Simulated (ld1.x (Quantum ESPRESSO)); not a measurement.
Logarithmic derivatives: calcium, TM

```json
{
  "Element": "Ca",
  "Generator": "ld1.x (Quantum ESPRESSO) 7.5",
  "Type": "norm-conserving Troullier–Martins (Kleinman–Bylander form)",
  "Functional": "LDA (PZ)",
  "Relativity": "scalar-relativistic",
  "Frozen core": "[Ne]",
  "Valence charge": "10",
  "Reference configuration": "3s2 3p6 3d0 4s0.5 4p0 (charge +1.5)",
  "Partial waves": "3s (bound): rc 1.70 bohr; 3p (bound): rc 1.30 bohr; 3d (bound, empty): rc 2.15 bohr",
  "Local potential": "all-electron potential smoothed inside 2.10 bohr (lloc = -2)",
  "Core correction": "none"
}
```

Occupied shells without a wave of their own: 4s. They enter only through the test configuration that unscreens the potential.

The phase is arctan(r·u′/u) with u = r·R(r), unwrapped; energies in Ry, scanned from -6 to 5 Ry. A pole is an energy at which the radial function vanishes at the test radius. The pseudo phase is shifted by a multiple of π to meet the all-electron one at the reference energy, and phase errors are pseudo minus all-electron; the curves can meet again beyond the range given. Levels narrower than the energy grid can be missing from the lists of poles.

| channel | radius (bohr) | reference energy (Ry) | poles, all-electron | poles, pseudo | unbroken range about the reference energy with phases within 0.05 rad | phase error 1 Ry above the reference energy (rad) |
| --- | --- | --- | --- | --- | --- | --- |
| s | 2.36 | -4.25 | -4.09, 3.79 | -4.09, 3.35 | below 0.1 | +0.001 |
| p | 2.36 | -2.86 | -2.59, 4.70 | -2.58 | below -0.2 | +0.005 |
| d | 2.36 | -0.90 | -0.27 | -0.25 | below 0.9 | +0.017 |

Phases in the d channel:

```csv
E (Ry),all-electron,pseudo
-6.00,1.384,1.385
-5.74,1.379,1.380
-5.48,1.374,1.374
-5.22,1.368,1.369
-4.96,1.361,1.362
-4.70,1.354,1.355
-4.44,1.346,1.347
-4.18,1.337,1.338
-3.92,1.327,1.328
-3.66,1.315,1.316
-3.40,1.301,1.303
-3.14,1.284,1.286
-2.88,1.264,1.266
-2.62,1.238,1.241
-2.36,1.205,1.208
-2.10,1.157,1.161
-1.84,1.083,1.089
-1.58,0.953,0.959
-1.32,0.657,0.665
-1.06,-0.161,-0.157
-0.80,-1.070,-1.069
-0.54,-1.413,-1.408
-0.28,-1.567,-1.557
-0.02,-1.659,-1.645
0.24,-1.729,-1.709
0.50,-1.792,-1.763
0.76,-1.857,-1.815
1.02,-1.934,-1.870
1.28,-2.035,-1.934
1.54,-2.181,-2.015
1.80,-2.419,-2.123
2.06,-2.821,-2.281
2.32,-3.375,-2.522
2.58,-3.845,-2.890
2.84,-4.129,-3.350
3.10,-4.297,-3.753
3.36,-4.404,-4.026
3.62,-4.477,-4.200
3.88,-4.530,-4.315
4.14,-4.572,-4.396
4.40,-4.605,-4.455
4.66,-4.632,-4.501
4.92,-4.656,-4.537
```

The calculation behind this took 1.2 s of wall time on one thread (processor not recorded).
